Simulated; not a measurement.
**Ligand exchange: C2H5F + GeH3I → C2H4FI + GeH4**

Species: C2H5F `CCF`, singlet; GeH3I `[GeH3][I]`, singlet; C2H4FI `FCCI`, singlet; GeH4 (germane) `[GeH4]`, singlet. The partners trade H for I: C–H and Ge–I bonds give way to C–I and Ge–H.

Shapes, held fixed at every level: PBE0-D4/def2-TZVP. Flexible molecules stand in one conformer, not always the lowest. Programs: an electronic-structure code. The zero-point and thermal change to 298 K, harmonic and unscaled (PBE0-D4/def2-TZVP), is -8.4 kJ/mol.

Q: Estimate ΔH(298 K) of this reaction.

A: The highest level, CCSD(T)/def2-TZVPP, gives ΔH(298 K) = +113.2 kJ/mol; the levels span +112.2 to +136.7. The column of differences is taken from that level and isn't an error. No measured value is set beside it here. For atoms past krypton def2 sets carry core potentials with scalar relativity. Relativity is left out for Ge unless named. Correlated rows may include outer-core shells of Ge, I, which these sets cover unevenly.

| level | kind | ΔH(298 K) (kJ/mol) | less CCSD(T)/def2-TZVPP |
| --- | --- | --- | --- |
| HF/def2-TZVPP | Hartree–Fock | +136.7 | +23.5 |
| SPW92/def2-TZVPP | LDA | +112.2 | -1.0 |
| B3LYP-D4/def2-TZVPP | global hybrid | +119.7 | +6.5 |
| PBE0-D4/def2-TZVPP | global hybrid | +123.0 | +9.8 |
| MP2/def2-SVP | perturbation theory | +125.4 | +12.2 |
| CCSD/def2-SVP | coupled cluster or CI | +124.8 | +11.6 |
| CCSD(T)/def2-TZVPP | coupled cluster or CI | +113.2 | 0.0 |

Run times: 24 timed runs behind this (inputs of 5 to 8 atoms) needed 0.4 s to 2.1 min of wall time each (median 1.9 s), on 2 to 4 threads of Intel Xeon Platinum 8488C (where recorded). For example: PBE0-D4/def2-TZVPP single point (4 runs), 0.7 to 3.7 s each; PBE0-D4/def2-TZVP vibrational analysis (4 runs), 13 s to 2.1 min each. The times give a sense of scale, and aren't a controlled comparison. Some hosts were shared, so the times are rough. The program was a development build.
